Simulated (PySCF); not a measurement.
## Frontier levels across methods

C3H7ClSi.
Geometry (PBE0-D3(BJ)/def2-SVP, Å), atoms numbered from 1 in this order:
```xyz
12
C3H7ClSi angstrom
C      1.709   -0.755   -0.323
Si     0.226   -0.066    0.558
Cl     0.491   -0.048    2.611
C     -0.877    1.218   -0.166
C     -1.497   -0.214   -0.072
H      2.595   -0.125   -0.152
H      1.936   -1.774    0.022
H      1.504   -0.786   -1.405
H     -1.327    1.977    0.483
H     -0.685    1.600   -1.175
H     -1.696   -0.722   -1.023
H     -2.325   -0.331    0.636
```

Basis pcSseg-2 throughout (PySCF), one geometry. Isolated species at its PBE0-D3(BJ)/def2-SVP geometry, gas phase.

Question: How do the orbital energies, the gap and the dipole change with the method?

Answer: 
```csv
method,kind,HOMO (eV),LUMO (eV),gap (eV),μ (D),SCF cycles
BLYP,GGA,-5.54,-0.49,5.06,1.87,14
B97-D,GGA,-5.64,-0.42,5.23,1.91,15
OPBE,GGA,-5.65,-0.42,5.23,1.92,15
PBE,GGA,-5.67,-0.54,5.14,1.90,14
KT2,GGA,-5.74,-0.63,5.12,1.90,15
KT3,GGA,-5.76,-0.68,5.08,1.88,15
BP86,GGA,-5.77,-0.53,5.24,1.91,14
LDA,LDA,-5.80,-0.69,5.10,1.96,15
B97-2,global hybrid,-6.59,0.27,6.87,1.96,13
B3LYP,global hybrid,-6.64,-0.02,6.62,1.92,13
PBE0,global hybrid,-6.84,0.26,7.10,1.96,12
mPW1PW91,global hybrid,-6.87,0.25,7.11,1.96,12
BHandHLYP,global hybrid,-7.91,0.83,8.74,1.98,12
CAM-B3LYP,range-separated hybrid,-8.17,0.99,9.16,1.96,12
wB97X-D,range-separated hybrid,-8.68,1.95,10.64,1.97,13
LC-wPBE,range-separated hybrid,-9.51,2.15,11.65,2.01,12
HF,Hartree–Fock,-9.55,2.46,12.00,2.03,10
```

The HOMO spans 4.00 eV, from BLYP down to HF, and the gap runs from 5.06 eV (BLYP) to 12.00 eV (HF). Over the methods BLYP (0 %), B97-D (0 %), OPBE (0 %), PBE (0 %), KT2 (0 %), KT3 (0 %), BP86 (0 %), LDA (0 %), B97-2 (21 %), B3LYP (20 %), PBE0 (25 %), mPW1PW91 (25 %), BHandHLYP (50 %), HF (100 %), a straight line through the gap against the share of exact exchange rises by 0.70 eV for each 10 % (correlation coefficient 0.998). The dipole ranges from 1.87 D (BLYP) to 2.03 D (HF). This basis has no diffuse functions.

Cost: 17 timed runs behind this (inputs of 12 atoms) needed 21 to 52 s of wall time each (median 45 s), on one thread of Arm Neoverse V1 or Arm Neoverse V2. Of these: HF/pcSseg-2 NMR shielding, 21 s; BHandHLYP/pcSseg-2 NMR shielding, 31 s; LDA/pcSseg-2 NMR shielding, 42 s; BLYP/pcSseg-2 NMR shielding, 48 s; KT2/pcSseg-2 NMR shielding, 51 s; LC-wPBE/pcSseg-2 NMR shielding, 52 s. Each time covers all that its run computed. The hosts were shared, so the times are rough.
